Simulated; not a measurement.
Reactions of `[GaH2][CH]1C[CH2][GeH2]1`.

Gas-phase electronic energies from the program, PBE0-D4/def2-TZVP geometries. CBS: MP2 limit from def2 TZ/QZ plus the TZ coupled-cluster correction, frozen cores. This one scheme is used for every species, atoms too. DFT in def2-TZVPP. B3LYP here is the variant with VWN-RPA as its local correlation; programs differ in this. No spin–orbit coupling; open shells (•) take unrestricted orbitals. Spin–orbit coupling would lower the free atoms: a little for C; clearly for Ga, Ge. Bonds to Ga, Ge, Se are less sure, by a few kJ/mol each and by 10 to 20 or more in all where they break to atoms, as the def2 sets lack core-valence functions. Scalar relativity is left out up to krypton. Each species was taken in one conformer, which may not be the lowest.

| reaction | CCSD/CBS(def2) (kJ/mol) | B3LYP-D4 (kJ/mol) | B2PLYP (kJ/mol) | ωB97X-V (kJ/mol) |
| --- | --- | --- | --- | --- |
| `[GaH2][CH]1C[CH2][GeH2]1` + CH₃NH₂ → `C[NH][GaH2]` + `C1[CH2][GeH2][CH2]1` | -54 | -58 | -62 | -58 |
| `[GaH2][CH]1C[CH2][GeH2]1` → `[GaH2][C]1([GeH3])CC1` | 40 | 36 | 36 | 32 |
| `[GaH2][CH]1C[CH2][GeH2]1` + `F[SiH2]N[SiH3]` → `F[SiH2][N]([SiH3])[GaH2]` + `C1[CH2][GeH2][CH2]1` | -61 | -63 | -64 | -64 |
| `[GaH2][CH]1C[CH2][GeH2]1` + `C=O` → `O=[CH][GaH2]` + `C1[CH2][GeH2][CH2]1` | 29 | 20 | 19 | 20 |
| `[GaH2][CH]1C[CH2][GeH2]1` + `[SiH3]CS` → `[SiH3]C[S][GaH2]` + `C1[CH2][GeH2][CH2]1` | -98 | -105 | -104 | -102 |
| `[GaH2][CH]1C[CH2][GeH2]1` + H₂ → `C1[CH2][GeH2][CH2]1` + `[GaH3]` | -15 | -19 | -24 | -24 |
| `[GaH2][CH]1C[CH2][GeH2]1` → 3 C• + Ga• + Ge• + 9 H• | 4673 | 4688 | 4651 | 4741 |
| `[GaH2][CH]1C[CH2][GeH2]1` + `N#CO` → `N#C[O][GaH2]` + `C1[CH2][GeH2][CH2]1` | -101 | -110 | -115 | -110 |
| `[GaH2][CH]1C[CH2][GeH2]1` + H₂Se → `[GaH2][SeH]` + `C1[CH2][GeH2][CH2]1` | -115 | -119 | -123 | -118 |

(1) Give the CCSD(T)/CBS values in the same order. (Estimate.)

Largest T1 diagnostic: 0.017, for `O=[CH][GaH2]`.

## Answers

(1) Computed: -53, 42, -61, 31, -98, -8, 4737, -98, -113 kJ/mol.

Wall-clock times of runs on species here (2 to 14 atoms): PBE0-D4/def2-TZVPP single point (17 runs), 0.05 to 17 s each on 2 to 4 threads, plus one NVIDIA H100 GPU for 3 of the runs; PBE0-D4/def2-TZVP vibrational analysis (14 runs), 0.15 s to 3.3 min each on 2 to 4 threads, plus one NVIDIA H100 GPU for 3 of the runs. They ran on various AMD EPYC and Arm Neoverse processors (where recorded). Some hosts and some GPUs were shared with other jobs. The program was a development build.
